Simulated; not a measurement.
Problem. At20+, 65 electrons, occupied as [Kr] 4d10 4f14 5s2 5p3. Calculated with a radial shooting solver on a logarithmic mesh with Libxc functionals: Dirac Kohn-Sham, PBE, spin-unpolarised, spherical densities, point nucleus; open shells are shared between the two j in proportion to 2j + 1.

Spin-orbit splittings of the eigenvalues, e(l+1/2) - e(l-1/2), with zeta = 2 splitting/(2l+1) and mean radii in bohr:

shell  occ.  splitting (eV)  zeta (eV)  <r> j=l-1/2  <r> j=l+1/2
2p        6            2602       1735      0.05195      0.06124
3p        6               ?          ?       0.1558       0.1727
3d       10           123.7      49.47       0.1496       0.1546
4p        6           148.2      98.82       0.3615       0.3956
4d       10           27.92      11.17       0.3957       0.4061
4f       14           6.842      1.955       0.4024       0.4075
5p        3           39.32      26.21       0.7593       0.8149

Estimate the 3p splitting.

Solution. 587.5 eV (zeta = 391.7 eV).

Run time: the run behind this took 0.21 s (wall time) on one thread (processor not recorded).
